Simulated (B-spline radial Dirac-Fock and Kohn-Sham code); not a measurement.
Z = 90 (thorium), transition energy 21.5 keV. The computed values come from a radial atomic solver: a Dirac-Hartree-Slater potential of the neutral atom with a Latter tail (no hole, which puts coefficients of high multipoles low close above an edge), finite nucleus with surface currents. The K shell is not open to conversion at this energy. Subshells that would emit electrons below 1 keV are left out.

Problem. A pure transition shows α(L) = 2.50e+07, L1/L2 = 0.000594 and L1/L3 = 0.000315. What is its multipolarity?
A. M4
B. E3
C. M2
D. E1
E. M1
F. E2
G. M3
H. E4

Solution. H. For comparison, α(L), L1/L2, L1/L3 are E1 5.08, 0.462, 0.329; E2 14600, 0.0276, 0.0266; E3 1.39e+06, 0.00468, 0.00415; M1 268, 8.56, 136; M2 48200, 27.1, 1.65; M3 1.04e+07, 75.8, 0.0774; M4 7.22e+08, 165, 0.00610.
